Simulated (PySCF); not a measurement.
# Unknown compound

An unknown has the formula CH13NSi4. Its calculated NMR data are:

$^{1}$H NMR (400 MHz, computed): δ 3.96 (t, 3H), 3.39 (s, 6H), 0.44 (q, 2H), -0.21 (br s, 2H).

$^{13}$C{$^{1}$H} NMR (computed): δ -1.3 (CH2).

How the numbers were obtained: geometry: GFN2-xTB, PBE0/pcSseg-1 with gauge-including orbitals, in PySCF 2.14.0 with density-fitted response routines (one conformer, no solvent model, rapidly exchanging positions averaged, relativity neglected).

δ = σ(ref) − σ, references computed at the same level: $^{1}$H (σref 31.72) and $^{13}$C (σref 186.93) against TMS.

**Question.** Deduce the structure.

**Answer.** 
1. The formula gives 0 degrees of unsaturation.
2. Carbon types of the structure: 1 × CH2, leaving 11 H on heteroatoms.
3. δC -1.3: sp3 CH2 bonded to 2 Si; an electropositive neighbour leaves it electron-rich and shielded.
4. δH 3.96: hydrogen on a silicon bonded to C.
5. δH 3.39: hydrogen on a silicon bonded to Si.
6. δH 0.44: hydrogen on an sp3 CH2 bonded to 2 Si; an electropositive neighbour shields it, as in TMS itself.
7. δH -0.21: hydrogen on a nitrogen bonded to Si; exchangeable, gas-phase position.

These data were computed for SMILES [SiH3]C[Si](N)([SiH3])[SiH3].

The data come from this structure; uniqueness wasn't tested.

The OH or NH signal is concentration- and solvent-dependent in practice; the value given is the gas-phase one. Shifts are as computed. Against solution values, carbons near 30 ppm lie about +3 ppm off and those near 130 ppm about +5 ppm. Of 1211 compounds with measured shifts, 218 miss one by over three times the rms of a fit or turn the order of signals round; such compounds aren't used in these exercises. No couplings were computed; multiplicities are counted from neighbouring protons, with m where these are inequivalent, close in shift, in a saturated or five-membered ring or joined by F or P, and br s for small geminal =CH2 splittings.

Timing: the PBE0/pcSseg-1 NMR shielding run behind this (19 atoms in its input) took 36 s on one thread of Arm Neoverse V1, with a peak memory of 0.89 GiB. The host was shared with other jobs, which can slow a run.
